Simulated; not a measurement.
Reactions of AlH8NOSi2 (`[NH2][Al]([SiH3])[SiH2]O`).

Computed with an electronic-structure code on PBE0-D4/def2-TZVP structures; ΔE is electronic, products minus reactants. CCSD(T)/CBS adds triple-zeta CCSD(T) − MP2 to the extrapolated MP2 energy (def2 sets, frozen cores). This one scheme is used for every species. Functionals use def2-TZVPP. Elements past krypton have def2 core potentials. For Ga, Ge, Se, Te outer-core shells are correlated without core-valence functions, which leaves a few kJ/mol of doubt a bond. Scalar relativity is left out up to krypton. One conformer a species, not always the lowest.

| reaction | ωB97M-V (kJ/mol) |
| --- | --- |
| `[NH2][Al]([SiH3])[SiH2]O` + `NBO` → `OBN[SiH2]O` + `[NH2][AlH][SiH3]` | -70 |
| `[NH2][Al]([SiH3])[SiH2]O` + `OB(S)S` → `[SiH3]OB(S)S` + `[NH2][AlH][SiH2]O` | -82 |
| `[NH2][Al]([SiH3])[SiH2]O` + `BN` → `BN[SiH2]O` + `[NH2][AlH][SiH3]` | -72 |
| `[NH2][Al]([SiH3])[SiH2]O` + `[NH2][GaH][OH]` → `[NH2][GaH][O][SiH2]O` + `[NH2][AlH][SiH3]` | -151 |
| `[NH2][Al]([SiH3])[SiH2]O` + `C[NH][GeH3]` → `C[N]([GeH3])[SiH2]O` + `[NH2][AlH][SiH3]` | -93 |
| `[NH2][Al]([SiH3])[SiH2]O` + H₂Se → `O[SiH2][SeH]` + `[NH2][AlH][SiH3]` | -82 |
| `[NH2][Al]([SiH3])[SiH2]O` + H₂Te → `[SiH3][TeH]` + `[NH2][AlH][SiH2]O` | -51 |
| `[NH2][Al]([SiH3])[SiH2]O` + `N[Si](O)(F)F` → `O[SiH2]N[Si](O)(F)F` + `[NH2][AlH][SiH3]` | -91 |
| `[NH2][Al]([SiH3])[SiH2]O` + `CC(=O)O` → `CC(=O)O[SiH3]` + `[NH2][AlH][SiH2]O` | -74 |
| `[NH2][Al]([SiH3])[SiH2]O` + `N[SiH2]S` → `N[SiH2]S[SiH3]` + `[NH2][AlH][SiH2]O` | -58 |

Task: Give the CCSD(T)/CBS values in the same order. (Estimate.)

Result: The calculation gave: -65, -79, -68, -145, -88, -78, -50, -84, -71, -54 kJ/mol.

Largest T1 diagnostic: 0.015, for `CC(=O)O`.

Wall-clock times of runs on species here (3 to 14 atoms): PBE0-D4/def2-TZVPP single point (23 runs), 0.25 to 7.5 s each on 2 to 4 threads, plus one NVIDIA H100 GPU for 2 of the runs; PBE0-D4/def2-TZVP vibrational analysis (17 runs), 1.5 s to 4 min each on 2 to 4 threads. They ran on various AMD EPYC and Arm Neoverse processors (where recorded). Some hosts and some GPUs were shared with other jobs. The program was a development build.
